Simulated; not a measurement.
Values are calculated unless marked as measured or tabulated.
The thulium ion Tm2+, 67 electrons, occupied as [Xe] 4f13 (the NIST ground configuration).

Code: a radial shooting solver on a logarithmic mesh with Libxc functionals. Model: scalar-relativistic Kohn-Sham, exchange-only LDA, spin-polarised, spherical densities, point nucleus; open shells are filled with parallel spins first (spin-orbit coupling, left out, can overturn this in heavy ions).

Energy parts (eV):
total: -368752.00
kinetic: 400919.03
electron-nucleus: -905972.59
Hartree: 143630.92
exchange: -7329.37

Orbitals (lengths in bohr, moments of r in powers of bohr):
orbital,occ.,eigenvalue (eV),<r^2>
1s up,1,-59250.82,0.0005490
1s down,1,-59250.82,0.0005490
2s up,1,-10007.94,0.008524
2s down,1,-10007.92,0.008524
2p up,3,-8841.075,0.006949
2p down,3,-8841.059,0.006949
3s up,1,-2258.732,0.05592
3s down,1,-2258.255,0.05590
3p up,3,-1905.453,0.05634
3p down,3,-1904.979,0.05633
3d up,5,-1468.485,0.04692
3d down,5,-1468.116,0.04690
4s up,1,-455.0809,0.2803
4s down,1,-454.1137,0.2803
4p up,3,-338.9494,0.3184
4p down,3,-337.9975,0.3185
4d up,5,-184.7564,0.3802
4d down,5,-183.8261,0.3805
4f up,7,-16.6453,0.8732
4f down,6,-15.8362,0.8996
5s up,1,-66.9316,1.702
5s down,1,-66.4667,1.709
5p up,3,-40.3574,2.445
5p down,3,-40.0211,2.462

The highest occupied level is 4f down at -15.836 eV. The density falls to 0.001 e/bohr^3 at r = 3.34 bohr. For comparison, the ionisation energy in NIST's Atomic Spectra Database is 23.66 eV (semi-empirical). In exact Kohn-Sham theory the highest level is minus the ionisation energy, but local and semilocal functionals leave it too shallow, through self-interaction and a potential that decays too fast; potentials with the right tail come closer. Summed over all electrons, <r^2> = 36.90 bohr^2, which gives a Langevin (diamagnetic) susceptibility term of -29.2 x 10^-6 cm^3/mol.

Run time: the run behind this took 0.25 s (wall time) on one thread (processor not recorded).
